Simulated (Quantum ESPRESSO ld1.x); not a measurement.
Values are calculated unless marked as measured or tabulated.
V5+, 18 electrons, occupied as [Ar]. Code: ld1.x of Quantum ESPRESSO 7.5. Model: scalar-relativistic Kohn-Sham, LDA (Slater exchange, VWN5 correlation), spin-polarised, spherical densities, point nucleus.

X-ray form factor f0, the Fourier transform of the density (f0(0) = 18):

| sin(theta)/lambda (1/angstrom) | f0 (electrons) |
|---|---|
| 0.05 | 17.838 |
| 0.1 | 17.367 |
| 0.15 | 16.633 |
| 0.2 | 15.700 |
| 0.25 | 14.644 |
| 0.3 | 13.539 |
| 0.4 | 11.431 |
| 0.5 | 9.702 |
| 0.6 | 8.431 |
| 0.8 | 6.907 |
| 1 | 5.978 |
| 1.25 | 4.956 |
| 1.5 | 3.986 |
| 2 | 2.528 |

Cost: the calculation behind this took 0.62 s on one thread (processor not recorded).
